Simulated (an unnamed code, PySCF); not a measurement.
Species: CH3BO, charge 0, multiplicity 1. SMILES: [BH3-]C#[O+]
Geometry from a B3LYP-D3(BJ)/def2-TZVP (unnamed code) optimisation:
```xyz
6

B      0.0006     0.0064    -1.3356
H      1.1674     0.0101    -1.6425
H     -0.5845     1.0172    -1.6384
H     -0.5808    -1.0035    -1.6481
C     -0.0001    -0.0009     0.1841
O     -0.0006    -0.0063     1.3128
```
Charge 0, spin multiplicity 1.

Property: vertical ionisation energy (to the doublet state of charge +1; each state is the SCF solution reached for its spin; the molecule has degenerate orbitals, so one determinant may break the symmetry; for the doublet the Hartree-Fock reference is unstable and T1 is 0.022), in eV. Correlated levels leave the core frozen unless marked. UHF or UKS for open shells. No spin-orbit coupling. No relativistic terms. 

```tsv
level	program	vertical ionisation energy (eV)
SVWN5/def2-TZVPD	unnamed code	12.15
PBE/def2-TZVPD	unnamed code	…
r2SCAN/def2-TZVPD	unnamed code	12.09
B3LYP/def2-TZVPD	unnamed code	12.22
PBE0/def2-TZVPD	unnamed code	…
BHLYP/def2-TZVPD	unnamed code	…
M06-2X/def2-TZVPD	PySCF	…
CAM-B3LYP/def2-TZVPD	unnamed code	12.25
wB97M-V/def2-TZVPD	unnamed code	12.27
wB97X-V/def2-TZVPD	unnamed code	12.25
B2PLYP/def2-TZVPD	unnamed code	12.15
CCSD/aug-cc-pVDZ	unnamed code	12.09
```

### Question
Some entries are withheld; supply them.

### Answer

- PBE/def2-TZVPD, vertical ionisation energy (eV): 12.01
- PBE0/def2-TZVPD, vertical ionisation energy (eV): 12.16
- BHLYP/def2-TZVPD, vertical ionisation energy (eV): 12.21
- M06-2X/def2-TZVPD, vertical ionisation energy (eV): 12.29
